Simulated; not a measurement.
The numbers below are computed, except where a source is named.
Exchange energies: the exact (Fock) value of the Kohn-Sham orbitals and density-functional approximations, as 100 (|E| - |E exact|)/|E exact|, negative where the magnitude is too small. Species: Rb [Kr] 5s1; Bi3+ [Hg]; H 1s1; Fr [Rn] 7s1. Code: a radial shooting solver on a logarithmic mesh with Libxc functionals. Model: non-relativistic Kohn-Sham, PBE, spin-polarised, spherical densities, point nucleus. Every spin shell is full or empty, so the densities are truly spherical. Functionals are evaluated on that one density, not self-consistently.

functional             Rb      Bi3+          H        Fr
exact (hartree)  -97.8067  -365.365  -0.306825  -394.333
LDA                 -5.47     -3.76     -14.03     -3.70
PBE                 -0.41     -0.35      -1.65     -0.38
revPBE              -0.24     -0.27      -0.18     -0.30
PW86                +0.02     -0.41      +0.14     -0.46
WC                  -0.96     -0.63      -3.67     -0.64
SCAN                +0.25     +0.04      +0.22     +0.01
r2SCAN              -0.03     -0.19      +0.22     -0.23
Tao-Mo              -0.68     -0.84      +0.31     -0.87
TASK                -2.42     -1.80      +0.22     -1.79

Cost: 4 timed runs behind this took 0.1 to 0.46 s of wall time each, on one thread (processor not recorded).
